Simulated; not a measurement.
Harmonic frequencies (cm⁻¹) at PBE0-D4/def2-TZVP from the program: 101, 192, 243, 300, 363, 520, 549, 611, 629, 685, 731, 787, 948, 969, 1112, 1224, 1322, 1445, 1465, 2013, 2017, 2567, 3076, 3133.

Each molecule was computed in one conformer, which needn't be the lowest.

Question: Which molecule is it?
A. `[CH3][Al]([GaH2])[Br]`
B. `FCB[O][GaH2]`
C. `[SiH3]B1NC1[SeH]`
D. `CO[B](F)[GaH2]`

Answer: B.

Wall times of runs on species here: PBE0-D4/def2-TZVP vibrational analysis (4 runs), 65 s to 2.7 min each. They ran on 2 to 4 threads of various AMD EPYC, Arm Neoverse and Intel Xeon processors (where recorded), plus one NVIDIA H100 GPU for one of the runs. Some shared hosts and GPUs; development build.
